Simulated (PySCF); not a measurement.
**Static response to an electric field**

Species: In(SMe2)H3, C2H9InS.
Cartesian coordinates in Å at the PBE0-D3(BJ)/def2-SVP level; atoms count from 1:
```
atom  x, y, z in Å
In1    0.4765    0.7327   -2.0310
S2     0.4247    0.6311    0.7187
C3     0.9628   -1.0747    0.9577
C4    -1.3543    0.4511    0.9579
H5     0.4637   -1.7405    0.2389
H6     0.7595   -1.3922    1.9902
H7     2.0462   -1.0958    0.7789
H8    -1.7703   -0.2707    0.2400
H9    -1.5661    0.1376    1.9899
H10   -1.8023    1.4379    0.7798
H11    2.2009    0.6706   -2.2445
H12   -0.3900    2.2281   -2.2161
H13   -0.4208   -0.7674   -2.1381
```

Level: CAM-B3LYP/def2-SVPD (PySCF), static field, nuclei fixed, core orbitals frozen in the response. The polarisability tensor in these axes (au):

```
x   91.31 -4.00 -4.11
y   -4.00 87.88 -6.29
z   -4.11 -6.29 95.11
```

Give the principal values, the mean and the anisotropy Δα = √{½[(α1 − α2)² + (α2 − α3)² + (α1 − α3)²]}.

Principal values 81.19, 93.95 and 99.17 au; mean 91.44 au = 13.55 Å³ = 15.08 × 10⁻⁴⁰ C²·m²/J; Δα = 16.02 au (18 % of the mean).

What is the dipole moment, and where does it point?

(-1.05, -1.61, 3.55) D, 4.03 D in size, pointing from the negative to the positive side. Measured along this direction, the outermost atoms are H11 and H12 at the negative end and H6 and H9 at the positive end.

Form Σ f/ω² (atomic units) for the 10 lowest TDDFT singlets, given as eV and f, and set it beside the mean polarisability, which is this sum over all singlets: 6.08, 0.0010; 6.13, 0.0011; 6.28, 0.0009; 6.64, 0.1765; 7.04, 0.1634; 7.11, 0.1363; 7.30, 0.0132; 7.31, 0.0567; 7.42, 0.0050; 7.57, 0.3302.

They add up to 12.76 au, 14.0 % of the 91.44 au; the largest single term is 4.27 au, from the state at 7.57 eV. Terms in order: 0.02, 0.02, 0.02, 2.97, 2.44, 2.00, 0.18, 0.79, 0.07, 4.27 au. Higher excitations give the rest. The strengths listed sum to 0.884.

Find the Langevin capture rate constant for NO+ (29.998 u) meeting this molecule (179.946 u), k = 2.342 × 10⁻⁹ cm³/s × √(α in Å³ / reduced mass in u).

The reduced mass is 25.71 u, so k = 1.70 × 10⁻⁹ cm³/s. The formula leaves out the permanent dipole, which adds to the capture rate.

What molar refraction does this α imply?

Lorentz–Lorenz: R = (4π/3)N_A α = 2.5225 cm³/(mol·Å³) × 13.55 Å³ = 34.2 cm³/mol, in the limit of long wavelengths.

Rayleigh depolarisation ratio (linearly polarised light, static tensor)?

ρ = 3Δα²/(45ᾱ² + 4Δα²) = 769.7/(376229 + 1026.3) = 0.00204.

Geometry: PBE0-D3(BJ)/def2-SVP; no solvent, vibrations or thermal averaging. Atoms past krypton carry effective core potentials; spin–orbit coupling is left out.

These values come from a run that also computed excited states. The run took 2.6 min of wall time (with the writing of density and orbital grids) on an Arm Neoverse V2 with one thread, no GPU, shared host with 32 logical CPUs at a one-minute load of 14, and the process peaked at 0.98 GiB of memory.
